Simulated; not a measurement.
The gradient vanishes at this geometry of [BH3N]− (point group Cs).

```xyz
5

B     -0.2884     0.2595    -0.0892
N      1.0304    -0.0741     0.1458
H     -1.2561    -0.5348    -0.0511
H     -0.6024     1.4288    -0.3659
H      1.1165    -1.0793     0.3604
```
Charge -1, spin multiplicity 1.

Q: A frequency calculation with PBE/def2-TZVPD, restricted follows. What does it show?

A: Minimum. Modes (cm⁻¹): 789, 876, 896, 1060, 1121, 1367, 2159, 2251, 3298.
